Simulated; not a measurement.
Gas-phase reaction 2 R1 → P1, each structure at its B3LYP-D3(BJ)/def2-SVP stationary point, reached from a drawn start (curvature not checked).
P1: C16H16O2 (SMILES c1ccc(OC2CCC2Oc2ccccc2)cc1), charge 0, multiplicity 1.
R1: C8H8O (SMILES C=COc1ccccc1), charge 0, multiplicity 1.

P less R. No zero-point or thermal terms. One arrangement of each flexible species, with no search for the lowest.

Codes used: the program with Gaussian orbitals. No computed number here is a measurement.

Total energies in hartree:

| structure | PBE/def2-TZVPP | PBE0/def2-TZVPP | wB97M-V/def2-TZVPP |
|---|---|---|---|
| P1 | -769.066832 | -769.129680 | -769.740931 |
| R1 | -384.516810 | -384.543558 | -384.848343 |

Problem. Work out the reaction energy at each level in kcal/mol (1 hartree = 627.50947 kcal/mol), and say how far PBE/def2-TZVPP lies from wB97M-V/def2-TZVPP.

Solution. 
- PBE/def2-TZVPP: (-769.066832) − 2 × (-384.516810) = -0.033212 hartree = -20.84 kcal/mol
- PBE0/def2-TZVPP: (-769.129680) − 2 × (-384.543558) = -0.042564 hartree = -26.71 kcal/mol
- wB97M-V/def2-TZVPP: (-769.740931) − 2 × (-384.848343) = -0.044245 hartree = -27.76 kcal/mol
PBE/def2-TZVPP less wB97M-V/def2-TZVPP: 6.92 kcal/mol. wB97M-V/def2-TZVPP is the level counted from, a functional with errors of its own; no coupled-cluster or measured value stands here.
